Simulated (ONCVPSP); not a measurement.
Building the ONCV potential for tin (PW91, scalar-relativistic).

| Quantity | Value |
| --- | --- |
| Element | Sn (Z = 50) |
| Generator | ONCVPSP 4.0.1 |
| Type | optimised norm-conserving Vanderbilt (ONCV) |
| Functional | PW91 |
| Relativity | scalar-relativistic |
| Frozen core | [Kr] |
| Valence charge | 14 |
| Reference configuration | 4d10 5s2 5p2 |
| Partial waves | 5s: rc 1.95 bohr, ncon 4, nbas 9, qcut 3.6 1/bohr, 1 projector; 5p: rc 2.30 bohr, ncon 5, nbas 9, qcut 3.8 1/bohr, 2 projectors, debl 1.3 Ha; 4d: rc 1.10 bohr, ncon 5, nbas 9, qcut 9.9 1/bohr, 2 projectors, debl 3.3 Ha |
| Local potential | polynomial inside 0.70 bohr (lpopt 4, dvloc0 1 Ha) |
| Core correction | Teter function, fcfact 1.75, rcfact 1.2 |

All-electron outer shells of the reference configuration (PW91, scalar-relativistic, ld1.x):

| shell | level (eV) | outermost node (bohr) | outermost maximum (bohr) |
| --- | --- | --- | --- |
| 4s | -133.96 | 0.40 | 0.74 |
| 4p | -89.73 | 0.41 | 0.79 |
| 4d | -25.88 | 0.39 | 0.88 |
| 5s | -10.62 | 0.98 | 2.01 |
| 5p | -3.74 | 1.09 | 2.55 |

(1) Is a potential produced?

Results:

(1) No. ONCVPSP 4.0.1 stopped with "ERROR pspot: first pseudo wave function has node, program will stop": the optimised pseudo-wave of the first projector has a node, so the radial equation cannot be inverted for a potential. It happened in the s channel.

Run time: the ONCVPSP run behind this lasted 0.24 s of wall time on one thread (processor not recorded).
